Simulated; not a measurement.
`F[SiH2]N[SiH](F)F` + `BC(=C)O` → `BC(=C)O[SiH2]F` + `N[SiH](F)F`  (ligand exchange at the Si–N bond)

Computed with an electronic-structure code on PBE0-D4/def2-TZVP structures; ΔE is electronic, products minus reactants. CCSD(T)/CBS adds triple-zeta CCSD(T) − MP2 to the extrapolated MP2 energy (def2 sets, frozen cores). This one scheme is used for every species. Each species was taken in one conformer, which may not be the lowest.

| level | ΔE (kJ/mol) |
| --- | --- |
| HF/CBS(def2) | -30.1 |
| CCSD/CBS(def2) | -23.7 |

Question: What does CCSD(T)/CBS give? (An estimate is asked.)

Answer: the program gave: -22.3 kJ/mol. The listed levels differ from it by -7.8, -1.4 kJ/mol.

Largest T1 diagnostic among the species: 0.013.

In def2-TZVPP, CCSD(T) changes the Hartree–Fock value by +7.7 kJ/mol (the triples alone add +1.3 kJ/mol) and MP2 changes it by +6.5 kJ/mol.

CCSD(T)/CBS has its own doubt, a few kJ/mol and more with outer-core shells, so smaller differences from it don't rank the levels.

Wall-clock times of runs on species here: CCSD(T)/def2-TZVPP single point (4 runs), 2.5 s to 4.3 min each. They ran on 2 to 4 threads of various AMD EPYC, Arm Neoverse and Intel Xeon processors, plus one NVIDIA H100 GPU for one of the runs. Shared hosts and GPUs; development build.
